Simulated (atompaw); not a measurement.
## Building the PAW (atompaw) potential for Be (Z = 4) (PBEsol, scalar-relativistic).

```json
{
 "Element": "Be",
 "Generator": "atompaw 4.2.0.5",
 "Type": "PAW",
 "Functional": "PBEsol",
 "Relativity": "scalar-relativistic",
 "Frozen core": "none",
 "Valence charge": "4",
 "Reference configuration": "1s2 2s1.75 2p0 (charge +0.25)",
 "Partial waves": "1s (bound): rc 0.50 bohr; 2s (bound): rc 0.70 bohr; 2p (bound, empty): rc 3.00 bohr; 2p channel at 0.15 Ry: rc 3.00 bohr; 3d channel at 0.05 Ry: rc 3.00 bohr; 3d channel at 2.45 Ry: rc 3.00 bohr",
 "Local potential": "bessel scheme, radius 2.00 bohr",
 "Core correction": "none",
 "Augmentation charge": "sinc compensation charge, radius 2.95 bohr; PAW radius 3.00 bohr; waves and projectors: custom polynom vanderbiltortho"
}
```

All-electron outer shells of the reference configuration (PBEsol, scalar-relativistic, ld1.x):

| shell | level (eV) | outermost node (bohr) | outermost maximum (bohr) |
| --- | --- | --- | --- |
| 1s | -108.02 | – | 0.27 |
| 2s | -7.43 | 0.59 | 2.02 |
| 2p | -3.71 | – | 2.20 |

(1) Estimate the cutoffs (Ry, on a coarse ladder) from which the occupation-weighted sum of valence levels, in a spherical-Bessel basis at the reference potential, stays within 10 and 1 mRy of its value at 400 Ry.

(2) What does a ghost test show?

(3) Is the overlap operator S = 1 + Σ q|β⟩⟨β| positive definite (Bessel basis up to 400 Ry)?

(4) Which valence shell sets the plane-wave cutoff?

## Answers

(1) 180 Ry and 260 Ry.

(2) No extra level below or beside the all-electron valence levels (s, p, d, f tested).

(3) Yes: its lowest eigenvalue is 0.89 (s channel).

(4) 1s: its level needs 230 Ry to come within 1 mRy, against 90 Ry for 2s.

Timing: the atompaw run behind this took 0.64 s of wall time on one thread (processor not recorded).
